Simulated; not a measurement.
Reactions of `C[SiH](C)Br`.

Calculated with an electronic-structure code (gas phase, PBE0-D4/def2-TZVP geometries, no zero-point term in ΔE). CCSD(T)/CBS is the MP2 limit (def2-TZVPP, def2-QZVPP) plus CCSD(T) − MP2 in def2-TZVPP, frozen cores. This one scheme is used for every species, atoms too. Functionals use def2-TZVPP. Open shells (•) are unrestricted, without spin–orbit coupling. Spin–orbit coupling would lower the free atoms: clearly for Br. For Br, Ge outer-core shells are correlated without core-valence functions, so the limit isn't a true one: a few kJ/mol of doubt a bond, and 10 to 20 or more in all where bonds break to atoms. Scalar relativity is left out up to krypton. One conformer a species, not always the lowest.

```tsv
reaction	CCSD(T)/CBS(def2) (kcal/mol)
`C[SiH](C)Br` + NH₃ → `C[SiH](N)Br` + CH₄	-14.6
`C[SiH](C)Br` → CH₄ + `C[Si]Br`	?
`C[SiH](C)Br` + HBr → `C[SiH](Br)Br` + CH₄	-23.5
`C[SiH](C)Br` + `NB(F)S` → `C[Si](C)(F)Br` + `NBS`	-6.9
`C[SiH](C)Br` → Br• + `C[SiH]C`•	106.1
`C[SiH](C)Br` + HCl → `C[SiH](Cl)Br` + CH₄	-23.9
`C[SiH](C)Br` + `[OH][Ge][F]` → `C[O][Ge][F]` + `C[SiH2]Br`	?
`C[SiH](C)Br` → `[SiH3]CCBr`	?
`C[SiH](C)Br` + `[OH][Al]([OH])[SiH3]` → `C[O][Al]([OH])[SiH3]` + `C[SiH2]Br`	26.6
`C[SiH](C)Br` + dimethylamine → `CN(C)[SiH](C)C` + HBr	14.0
```

**Question.** Fill in the missing values. (Estimate.)

**Answer.** The program gave: `C[SiH](C)Br` → CH₄ + `C[Si]Br`: +45.5 kcal/mol; `C[SiH](C)Br` + `[OH][Ge][F]` → `C[O][Ge][F]` + `C[SiH2]Br`: +25.3 kcal/mol; `C[SiH](C)Br` → `[SiH3]CCBr`: +49.9 kcal/mol.

Largest T1 diagnostic: 0.015, for `C[O][Ge][F]`.

Wall times of runs on species here (2 to 19 atoms): PBE0-D4/def2-TZVPP single point (21 runs), 0.2 to 11 s each on 2 to 4 threads, plus one NVIDIA H100 GPU for one of the runs; PBE0-D4/def2-TZVP vibrational analysis (18 runs), 1.5 s to 4.1 min each on 2 to 4 threads. They ran on various AMD EPYC, Arm Neoverse and Intel Xeon processors (where recorded). Some hosts and some GPUs were shared, so the times are rough. The program was a development build.
